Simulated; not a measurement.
PBE against CCSD(T) for [Li(Me)]+. Each level is taken at its own relaxed geometries (where no basis is named, def2-TZVP; correlated levels with the program's default frozen cores; DFT functionals carry a dispersion term only where D3 is named; B3LYP without a tag has the VWN-RPA local term).

The structure compared is the lowest at CCSD(T) among those that both levels reach and that pass the checks made (modes over 15 cm⁻¹, clear bonding, no singlet with degenerate open orbitals and, where defined, T1 under 0.022 for singlets or 0.03 for open shells and <S²> within 0.1 of the pure value). Its geometry at PBE:

```xyz
5

Li    -1.3292    -0.7740    -1.1176
C      0.2660     0.1548     0.2236
H      0.6746    -0.7850     0.6045
H     -0.4186     0.7245     0.8577
H      0.8072     0.6795    -0.5682
```
Charge +1, spin multiplicity 2.

```
quantity                                              B3LYP/6-31G*    PBE  r2SCAN  B3LYP (VWN5)   PBE0  CCSD(T)
----------------------------------------------------  ------------  -----  ------  ------------  -----  -------
mean C–H bond of the doublet (Å)                             1.089  1.093   1.085         1.085  1.086      ___
mean C–Li bond of the doublet (Å)                            2.314  2.282   2.291         2.281  2.263      ___
highest mode of the doublet (cm⁻¹)                            3261   3172    3246          3229   3254      ___
harmonic zero-point energy of the doublet (kcal/mol)         20.33  19.60   20.07         20.07  20.12      ___
```

### Question
Estimate the withheld CCSD(T) values from the levels shown.

### Answer

- mean C–H bond of the doublet (Å), CCSD(T): 1.087
- mean C–Li bond of the doublet (Å), CCSD(T): 2.294
- highest mode of the doublet (cm⁻¹), CCSD(T): 3244
- harmonic zero-point energy of the doublet (kcal/mol), CCSD(T): 20.19

PBE − CCSD(T): mean C–H bond of the doublet (Å) +0.007; mean C–Li bond of the doublet (Å) -0.013; highest mode of the doublet (cm⁻¹) -71; harmonic zero-point energy of the doublet (kcal/mol) -0.58.

Open shells are unrestricted. CCSD(T) started from a stationary point reached with PBE0/def2-TZVP. Only some starts were tried; other isomers or loose complexes may lie lower. Multiplicity 4 is left out (loose pieces at CCSD(T)). Modes are matched by rank, not by symmetry. The multiplicity alone is fixed; the levels may sit in different spatial states. 

CCSD(T) is a level with limits of its own, so these are differences from it and not errors. Differences are taken before rounding.
Like structures have the same bonds, angles within 12° and torsions within 30°; open shells and d-metal species must also agree within 0.045 Å and 12 % in the top mode, and such a diatomic may not be both longer by over 0.015 Å and stiffer by over 3 % at one level, to screen out the grossest mismatches of electronic state.
CCSD(T): Frozen core orbitals: 1, fewer than the noble-gas cores hold.
Bonds are judged by distance (1.2 times the sum of covalent radii, 1.32 for bridging hydrogen, 1.5 where pieces are held stiffly; atoms across a flat four-ring of two O, N, S or halogen bridges, and doubly bridged s-block atoms, are not joined).
